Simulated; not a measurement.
Geometry (Å), basis def2-QZVPP:
```xyz
2

Rb     0.00000     0.00000    -0.67636
F      0.00000     0.00000     2.78061
```

Output of a run of the program:

```
WARN dft: RAYON_NUM_THREADS=1 ignored (pool sized by the plan → 1); use --threads N
Functional definition: PBE0
integrals: 0.03 GiB planned
537 factors; their error is unknown
mean field: 0.36 GiB planned
mean field evaluation 1: about -3323.9453 eV, gradient 9.2e1 eV
mean field evaluation 2: about -2996.0316 eV, gradient 1.4e2 eV
mean field evaluation 4: about -3362.7176 eV, gradient 1.5e1 eV
mean field evaluation 8: about -3363.6149 eV, gradient 1.0e-1 eV
mean field evaluation 16: about -3363.6284 eV, gradient 3.4e-5 eV
mean field evaluation 32: about -3363.6284 eV, gradient 1.3e-6 eV
mean field -3363.62842415 eV, -123.6110646383 hartree, gradient 3.3e-6 eV, S^2 0.751883; 1 other end points of the search recorded, 0 dependent functions left out
reference -3363.62844575 eV, -123.6110654322 hartree; 9, 8 occupied and 111, 112 virtual orbitals, 537 factors
Total energy: -3363.62844575 eV, -123.6110654322 hartree
```

Q: Write an input that produces this run.

A: This is not unique; one that fits is 
```yaml
crystal:
  periodic: [false, false, false]
  atoms:
    - {symbol: Rb, position_ang: [-0.00000000, -0.00000000, -0.67636361]}
    - {symbol: F, position_ang: [0.00000000, 0.00000000, 2.78060594]}
basis:
  gaussian:
    orbitals: def2-QZVPP.json
hamiltonian:
  xc: {name: PBE0}
total_charge: 1
magnetization: {spin_polarized: true, initial_magnetization: 1}
``` A basis named .json is the Basis Set Exchange file of that set.

Keys are those of the program.
